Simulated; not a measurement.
Reactions of C₃H₅FSi, SMILES `C#CC(F)[SiH3]`.

Isolated molecules relaxed with PBE0-D4/def2-TZVP; ΔE leaves out vibrations. CBS: MP2 limit from def2 TZ/QZ plus the TZ coupled-cluster correction, frozen cores. This one scheme is used for every species, atoms too. For atomizations the MP2-based limit and the directly extrapolated one differ by several kJ/mol either way, and by 10 to 25 for some Ge, Se and Sn compounds, so smaller differences from it don't rank the levels. Functionals use def2-TZVPP. No spin–orbit coupling; open shells (•) take unrestricted orbitals. Spin–orbit coupling would lower the free atoms: a little for C, F, Si. Bonds to Se are less sure, by a few kJ/mol each and by 10 to 20 or more in all where they break to atoms, as the def2 sets lack core-valence functions. Scalar relativity is left out up to krypton. Each species was taken in one conformer, which may not be the lowest.

```tsv
reaction	CCSD(T)/CBS(def2) (eV)
`C#CC(F)[SiH3]` + CH₄ → `C#CC(C)F` + SiH₄	0.11
`C#CC(F)[SiH3]` + CH₄ → `C#CC(C)[SiH3]` + H–F	-0.70
`C#CC(F)[SiH3]` → `FC1C=C[SiH2]1`	-0.95
`C#CC(F)[SiH3]` + `[SiH3][SeH]` → `C#C[Se][SiH3]` + `FC[SiH3]`	0.17
`C#CC(F)[SiH3]` + `BS` → `BSC(F)[SiH3]` + acetylene	0.18
`C#CC(F)[SiH3]` → `CC1=C[SiH]1F`	?
`C#CC(F)[SiH3]` → 3 C• + F• + 5 H• + Si•	39.54
`C#CC(F)[SiH3]` → `FCC1=C[SiH2]1`	?
`C#CC(F)[SiH3]` → `F[SiH]1C=CC1`	?
```

Question: Fill in the missing values. (An estimate is asked.)

Answer: Computed: `C#CC(F)[SiH3]` → `CC1=C[SiH]1F`: -2.70 eV; `C#CC(F)[SiH3]` → `FCC1=C[SiH2]1`: -0.28 eV; `C#CC(F)[SiH3]` → `F[SiH]1C=CC1`: -3.47 eV.

Largest T1 diagnostic: 0.015, for `BS`.

Wall-clock times of runs on species here (2 to 13 atoms): PBE0-D4/def2-TZVPP single point (16 runs), 0.15 to 3.9 s each; PBE0-D4/def2-TZVP relaxation (16 runs), 0.76 to 64 s each; CCSD(T)/def2-TZVPP single point (16 runs), 0.25 s to 3.6 min each; PBE0-D4/def2-TZVP vibrational analysis (14 runs), 1.2 s to 3.6 min each. They ran on 2 to 4 threads of various AMD EPYC, Arm Neoverse and Intel Xeon processors (where recorded). Some hosts were shared, so the times are rough. The program was a development build.
